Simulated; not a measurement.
Q: Species: Ac52+. Configuration: [Kr] 4d1. Calculated with a radial shooting solver on a logarithmic mesh with Libxc functionals: Dirac Kohn-Sham, PBE, spin-unpolarised, spherical densities, finite nucleus; open shells fill j = l - 1/2 first; Fermi nuclear charge, rms radius 5.6697 fm. Some entries of the table are withheld. Estimate them.

orbital  occ.  eigenvalue (hartree)  <1/r> (bohr^-1)  <r^2> (bohr^2)
1s1/2       2             -4025.137            115.6       0.0002875
2s1/2       2             -825.2016              (1)        0.004249
2p1/2       2             -799.3413            29.02        0.002945
2p3/2       4             -679.7625            21.95        0.004108
3s1/2       2                   (2)            10.76         0.02680
3p1/2       2             -266.6452            10.67         0.02408
3p3/2       4             -238.4625            8.814         0.02978
3d3/2       4             -220.3033            8.694         0.02229
3d5/2       6             -214.4238            8.308         0.02379
4s1/2       2             -130.6665              (3)          0.1063
4p1/2       2             -125.5471              (4)             (5)
4p3/2       4             -116.2275              (6)             (7)
4d3/2       1             -108.3410            4.288             (8)
4d5/2       0             -106.3936            4.154             (9)

A: 
(1) 2s1/2 <1/r> (bohr^-1): 29.06
(2) 3s1/2 eigenvalue (hartree): -278.1753
(3) 4s1/2 <1/r> (bohr^-1): 5.122
(4) 4p1/2 <1/r> (bohr^-1): 5.045
(5) 4p1/2 <r^2> (bohr^2): 0.1038
(6) 4p3/2 <1/r> (bohr^-1): 4.406
(7) 4p3/2 <r^2> (bohr^2): 0.1210
(8) 4d3/2 <r^2> (bohr^2): 0.1123
(9) 4d5/2 <r^2> (bohr^2): 0.1170

Timing: the run behind this took 0.1 s (wall time) on one thread (processor not recorded).
